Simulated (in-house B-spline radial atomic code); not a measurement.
# PBE0 excitations of the polonium ion Po⁶⁺

Method: PBE0. Computed with an all-electron radial atomic-structure program (B-spline basis): linear response of the closed shell [Xe] 4f14 5d10 with the functional's adiabatic kernel; scalar-relativistic (spin-free one-electron X2C), finite nucleus, no spin-orbit coupling, no double excitations, S, P, D and F terms only; shells from n = 3 respond. Only terms of natural parity with L up to 3 were computed.

Spin-orbit coupling is strong here, so these LS terms don't match observed levels.

Command:
```bash
python run_td.py task.json out
```
Settings (radii: box in bohr, nucleus in fm):
```
Z                        84
electrons                78
configuration            [Xe] 4f14 5d10
hamiltonian              x2c
method                   pbe0
box_radius               14.35
rms_radius               5.5628
intervals                69
```

Cost of the run: 5.5 s on 1 thread of Intel(R) Xeon(R) Platinum 8375C CPU @ 2.90GHz (Ice Lake), with other jobs on the host.

The lowest states, in the order of their Tamm-Dancoff energies; the method's threshold (minus the highest occupied level) is 103.79 eV. Labels give the largest channel, * marks a mixed state, and oscillator strengths are full-response dipole values. Semilocal kernels can invert the small singlet-triplet splittings of Rydberg terms. Energies in eV:

```csv
state,full response,Tamm-Dancoff,oscillator strength
5d → 6s 3D,23.819,23.847,-
5d → 6s 1D,24.980,25.010,-
5d → 6p 3P,39.97,40.00,-
5d → 6p 3F,40.34,40.36,-
5d → 6p 1F,40.89,40.89,-
5d → 6p 1P,?,?,?
5d → 5f 3P,57.75,57.80,-
5d → 5f 3F,?,?,-
5d → 6d 3S,59.09,59.11,-
5d → 6d 3D,60.00,60.00,-
```

Where does 5d → 6p 1P lie?

At 41.94 eV in full response, 42.02 eV in Tamm-Dancoff, oscillator strength 1.18.

Where does 5d → 5f 3F lie?

At 58.88 eV in full response, 58.91 eV in Tamm-Dancoff.

How large is the singlet-triplet splitting of 5d → 6s (D terms) in Tamm-Dancoff?

1.16 eV, from the unrounded values.

What polarisabilities and dispersion coefficient does the method give?

Dipole 2.258 bohr³, quadrupole 4.552 bohr⁵, C6 9.992 hartree·bohr⁶ for two such species.
